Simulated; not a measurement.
Values are calculated unless marked as measured or tabulated.
Np4+, configuration [Xe] 4f14 5d10 5f3 6s1.75 6p6 6d0.25 (fractional occupations, a model configuration). Level of theory: Dirac Kohn-Sham, PBEsol, spin-unpolarised, spherical densities, finite nucleus; open shells fill j = l - 1/2 first; Fermi nuclear charge, rms radius 5.7436 fm (a radial shooting solver on a logarithmic mesh with Libxc functionals).

Radial electron density D(r) = 4 pi r^2 rho(r):

r (bohr),D(r) (e/bohr)
0.002849,80.73
0.003862,104.6
0.005234,127.1
0.007037,141.8
0.009537,144.5
0.01292,135.3
0.01752,127.1
0.02374,138.0
0.03192,166.3
0.04326,180.1
0.05862,158.0
0.07945,147.9
0.1077,173.6
0.1448,154.2
0.1962,109.5
0.2659,124.9
0.3604,103.3
0.4884,51.93
0.6619,39.85
0.8899,27.19
1.206,14.58
1.635,8.552
2.215,3.101
3.002,0.4819
4.036,0.03231
5.471,0.0007849

D(r) has 4 maxima, at r = 0.00866, 0.0416, 0.116, 0.286 bohr, and minima at 0.0178, 0.0733, 0.206 bohr, inside which lie 2.08, 10.93, 30.24 electrons.

Timing: the run behind this took 0.2 s on one thread (processor not recorded).
